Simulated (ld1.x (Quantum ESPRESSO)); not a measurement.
Building the TM potential for astatine (At) (PBE, scalar-relativistic).

ld1.x (Quantum ESPRESSO) 7.5 was run on this input:

```
&input
   title='At', zed=85., rel=1, dft='PBE', iswitch=3,
   config='[Xe] 4f14 5d10 6s1.75 6p5.25',
   nld=2, rlderiv=2.15, eminld=-3.0, emaxld=5.0, deld=0.02
 /
 &inputp
   pseudotype=2, tm=.true., lloc=0,
   nlcc=.false.,
   file_pseudopw='At.UPF', file_wfcaegen='ae.wfc', file_wfcncgen='nc.wfc', file_beta='beta', file_chi='chi'
 /
2
6P  2  1   5.25   0.00  1.95  1.95  0.0
6S  1  0   1.75   0.00  1.75  1.75  0.0
 &test
   configts(1)='6s1.75 6p5.25'
 /
```

Command:

```bash
ld1.x < At.in > At.out
```

The program printed (shortened: banner, matrices, multipoles, cross overlaps and the repeated all-electron block are left out):

```
Program LD1 v.7.5
     --------------------------- All-electron run ----------------------------

     At
     scalar relativistic calculation

     atomic number is 85.00
     dft =PBE   lsd =0 sic =0 latt =0  beta=0.20 tr2=1.0E-14
     Exchange-correlation= PBE
                           (   1   4   3   4   0   0   0)
     mesh =1285 r(mesh) = 100.21809 a.u. xmin = -7.00 dx = 0.01250
     1 Ry =  13.60569312 eV, c = 137.03599908

     n l     nl                  e(Ry)          e(Ha)          e(eV)
     1 0     1S 1( 2.00)     -7051.8466     -3525.9233    -95945.2611
     2 0     2S 1( 2.00)     -1278.4310      -639.2155    -17393.9399
     2 1     2P 1( 6.00)     -1086.8902      -543.4451    -14787.8949
     3 0     3S 1( 2.00)      -311.9459      -155.9730     -4244.2402
     3 1     3P 1( 6.00)      -257.6262      -128.8131     -3505.1829
     4 0     4S 1( 2.00)       -73.4981       -36.7490      -999.9919
     4 1     4P 1( 6.00)       -55.7158       -27.8579      -758.0523
     3 2     3D 1(10.00)      -204.8705      -102.4353     -2787.4058
     5 0     5S 1( 2.00)       -13.7408        -6.8704      -186.9526
     5 1     5P 1( 6.00)        -8.6177        -4.3089      -117.2504
     4 2     4D 1(10.00)       -35.9499       -17.9749      -489.1230
     4 3     4F 1(14.00)       -14.3269        -7.1634      -194.9268
     5 2     5D 1(10.00)        -2.9411        -1.4705       -40.0155
     6 0     6S 1( 1.75)        -1.4416        -0.7208       -19.6143
     6 1     6P 1( 5.25)        -0.5017        -0.2508        -6.8258

     final scf error:  8.8E-16 reached in  26 iterations

     Etot =  -45735.626485 Ry,  -22867.813242 Ha, -622264.898739 eV

     Ekin =   52288.116507 Ry,   26144.058254 Ha,  711416.067179 eV
     Encl = -114635.898485 Ry,  -57317.949242 Ha,-1559700.855665 eV
     Eh   =   17434.387714 Ry,    8717.193857 Ha,  237206.929030 eV
     Exc  =    -822.232222 Ry,    -411.116111 Ha,  -11187.039283 eV

     normalization and overlap integrals

     s(1S/1S) =  1.000000  <r> =   0.0153  <r2> =    0.0003  r(max) =   0.0093
     s(2S/2S) =  1.000000  <r> =   0.0643  <r2> =    0.0049  r(max) =   0.0541
     s(2P/2P) =  1.000000  <r> =   0.0588  <r2> =    0.0042  r(max) =   0.0454
     s(3S/3S) =  1.000000  <r> =   0.1659  <r2> =    0.0315  r(max) =   0.1526
     s(3P/3P) =  1.000000  <r> =   0.1685  <r2> =    0.0329  r(max) =   0.1545
     s(4S/4S) =  1.000000  <r> =   0.3632  <r2> =    0.1488  r(max) =   0.3438
     s(4P/4P) =  1.000000  <r> =   0.3884  <r2> =    0.1713  r(max) =   0.3614
     s(3D/3D) =  1.000000  <r> =   0.1528  <r2> =    0.0273  r(max) =   0.1265
     s(5S/5S) =  1.000000  <r> =   0.7885  <r2> =    0.6955  r(max) =   0.7370
     s(5P/5P) =  1.000000  <r> =   0.8949  <r2> =    0.9008  r(max) =   0.8248
     s(4D/4D) =  1.000000  <r> =   0.4064  <r2> =    0.1903  r(max) =   0.3706
     s(4F/4F) =  1.000000  <r> =   0.4177  <r2> =    0.2071  r(max) =   0.3270
     s(5D/5D) =  1.000000  <r> =   1.1217  <r2> =    1.4449  r(max) =   0.9703
     s(6S/6S) =  1.000000  <r> =   1.9489  <r2> =    4.2818  r(max) =   1.7029
     s(6P/6P) =  1.000000  <r> =   2.6205  <r2> =    7.8962  r(max) =   2.1594

     ------------------------ End of All-electron run ------------------------

     --------------------- Generating NC pseudopotential ---------------------

      Generating local pot.: lloc=0, matching radius rcloc =   1.7500

      Wfc   6P  rcut= 1.930  Using Troullier-Martins method

     ------------------- End of pseudopotential generation -------------------

     Computing logarithmic derivative in   2.14603
     Computing logarithmic derivative in   2.14603
     Computing the partial wave expansion
       no projector for channel:   0
     R is outside the sphere for l=    1 j= 0.00

     ---------------------- Testing the pseudopotential ----------------------

     At
     scalar relativistic calculation

     atomic number is 85.00   valence charge is  7.00
     dft =PBE   lsd =0 sic =0 latt =0  beta=0.20 tr2=1.0E-14
     mesh =1285 r(mesh) = 100.21809 xmin = -7.00 dx = 0.01250

     n l     nl             e AE (Ry)        e PS (Ry)    De AE-PS (Ry)
     1 0     6S   1( 1.75)       -1.44162       -1.44163        0.00001
     2 1     6P   1( 5.25)       -0.50168       -0.50168       -0.00000

     eps = 1.4E-15  iter = 21

     Etot =  -45735.626485 Ry,  -22867.813242 Ha, -622264.898739 eV
     Etotps =   -21.951704 Ry,     -10.975852 Ha,    -298.668153 eV

     Ekin =       5.880406 Ry,       2.940203 Ha,      80.007000 eV
     Encl =     -42.773885 Ry,     -21.386943 Ha,    -581.968358 eV
     Ehrt =      18.011920 Ry,       9.005960 Ha,     245.064659 eV
     Ecxc =      -4.147318 Ry,      -2.073659 Ha,     -56.427138 eV
     Epseu=       1.077173 Ry,       0.538586 Ha,      14.655683 eV

     ---------------------- End of pseudopotential test ----------------------
```

Generation and configuration tests took about 2.4 s on one core of a shared server CPU.

Transferability test of the new file with ld1.x, input:

```
&input
   title='At', zed=85., rel=1, dft='PBE', iswitch=2,
   config='[Xe] 4f14 5d10 6s1.75 6p5.25'
 /
 &test
   file_pseudo='At.UPF', nconf=8,
   configts(1)='6s1.75 6p5.25',
   configts(2)='6s2 6p5',
   configts(3)='6s2 6p4',
   configts(4)='6s2 6p3',
   configts(5)='6s1 6p5',
   configts(6)='6s2 6p2',
   configts(7)='6s2 6p5.3',
   configts(8)='6s2 6p1'
 /
```

```bash
ld1.x < At.test.in > At.test.out
```

Pseudopotential blocks of its output, shortened (energy terms left out):

```
     ---------------------- Testing the pseudopotential ----------------------

     n l     nl             e AE (Ry)        e PS (Ry)    De AE-PS (Ry)
     1 0     6S   1( 1.75)       -1.44162       -1.44163        0.00001
     2 1     6P   1( 5.25)       -0.50168       -0.50168       -0.00000

     eps = 9.6E-15  iter = 20

     Etot =  -45735.626485 Ry,  -22867.813242 Ha, -622264.898738 eV
     Etotps =   -21.951705 Ry,     -10.975852 Ha,    -298.668156 eV

     ---------------------- End of pseudopotential test ----------------------

          ---------------------- Testing the pseudopotential ----------------------

     n l     nl             e AE (Ry)        e PS (Ry)    De AE-PS (Ry)
     1 0     6S   1( 2.00)       -1.42396       -1.42419        0.00023
     2 1     6P   1( 5.00)       -0.49001       -0.49001       -0.00000

     eps = 8.1E-15  iter = 16

     Etot =  -45735.860677 Ry,  -22867.930339 Ha, -622268.085088 eV
     Etotps =   -22.185974 Ry,     -11.092987 Ha,    -301.855554 eV
     dEtot_ae =      -0.234192 Ry
     dEtot_ps =      -0.234269 Ry,   Delta E=       0.000077 Ry

     ---------------------- End of pseudopotential test ----------------------

          ---------------------- Testing the pseudopotential ----------------------

     n l     nl             e AE (Ry)        e PS (Ry)    De AE-PS (Ry)
     1 0     6S   1( 2.00)       -2.04817       -2.04881        0.00064
     2 1     6P   1( 4.00)       -1.06332       -1.06364        0.00032

     eps = 9.8E-15  iter = 16

     Etot =  -45735.090097 Ry,  -22867.545049 Ha, -622257.600817 eV
     Etotps =   -21.414905 Ry,     -10.707453 Ha,    -291.364632 eV
     dEtot_ae =       0.536387 Ry
     dEtot_ps =       0.536799 Ry,   Delta E=      -0.000412 Ry

     ---------------------- End of pseudopotential test ----------------------

          ---------------------- Testing the pseudopotential ----------------------

     n l     nl             e AE (Ry)        e PS (Ry)    De AE-PS (Ry)
     1 0     6S   1( 2.00)       -2.73701       -2.73881        0.00179
     2 1     6P   1( 3.00)       -1.69580       -1.69705        0.00125

     eps = 9.6E-15  iter = 15

     Etot =  -45733.715500 Ry,  -22866.857750 Ha, -622238.898465 eV
     Etotps =   -20.038876 Ry,     -10.019438 Ha,    -272.642802 eV
     dEtot_ae =       1.910985 Ry
     dEtot_ps =       1.912828 Ry,   Delta E=      -0.001843 Ry

     ---------------------- End of pseudopotential test ----------------------

          ---------------------- Testing the pseudopotential ----------------------

     n l     nl             e AE (Ry)        e PS (Ry)    De AE-PS (Ry)
     1 0     6S   1( 1.00)       -2.12156       -2.12034       -0.00122
     2 1     6P   1( 5.00)       -1.11603       -1.11612        0.00009

     eps = 7.7E-15  iter = 20

     Etot =  -45734.094983 Ry,  -22867.047492 Ha, -622244.061601 eV
     Etotps =   -20.420056 Ry,     -10.210028 Ha,    -277.829017 eV
     dEtot_ae =       1.531501 Ry
     dEtot_ps =       1.531648 Ry,   Delta E=      -0.000147 Ry

     ---------------------- End of pseudopotential test ----------------------

          ---------------------- Testing the pseudopotential ----------------------

     n l     nl             e AE (Ry)        e PS (Ry)    De AE-PS (Ry)
     1 0     6S   1( 2.00)       -3.47531       -3.47863        0.00332
     2 1     6P   1( 2.00)       -2.37418       -2.37638        0.00220

     eps = 8.2E-17  iter = 14

     Etot =  -45731.684975 Ry,  -22865.842487 Ha, -622211.271761 eV
     Etotps =   -18.005520 Ry,      -9.002760 Ha,    -244.977574 eV
     dEtot_ae =       3.941510 Ry
     dEtot_ps =       3.946185 Ry,   Delta E=      -0.004675 Ry

     ---------------------- End of pseudopotential test ----------------------

          ---------------------- Testing the pseudopotential ----------------------

     n l     nl             e AE (Ry)        e PS (Ry)    De AE-PS (Ry)
     1 0     6S   1( 2.00)       -1.25310       -1.25332        0.00023
     2 1     6P   1( 5.30)       -0.33280       -0.33281        0.00001

     eps = 5.8E-15  iter = 16

     Etot =  -45735.983842 Ry,  -22867.991921 Ha, -622269.760839 eV
     Etotps =   -22.309197 Ry,     -11.154599 Ha,    -303.532090 eV
     dEtot_ae =      -0.357358 Ry
     dEtot_ps =      -0.357493 Ry,   Delta E=       0.000135 Ry

     ---------------------- End of pseudopotential test ----------------------

          ---------------------- Testing the pseudopotential ----------------------

     n l     nl             e AE (Ry)        e PS (Ry)    De AE-PS (Ry)
     1 0     6S   1( 2.00)       -4.25365       -4.25694        0.00328
     2 1     6P   1( 1.00)       -3.09022       -3.09067        0.00045

     eps = 5.4E-15  iter = 11

     Etot =  -45728.957083 Ry,  -22864.478542 Ha, -622174.156906 eV
     Etotps =   -15.274437 Ry,      -7.637218 Ha,    -207.819299 eV
     dEtot_ae =       6.669402 Ry
     dEtot_ps =       6.677268 Ry,   Delta E=      -0.007866 Ry

     ---------------------- End of pseudopotential test ----------------------
```
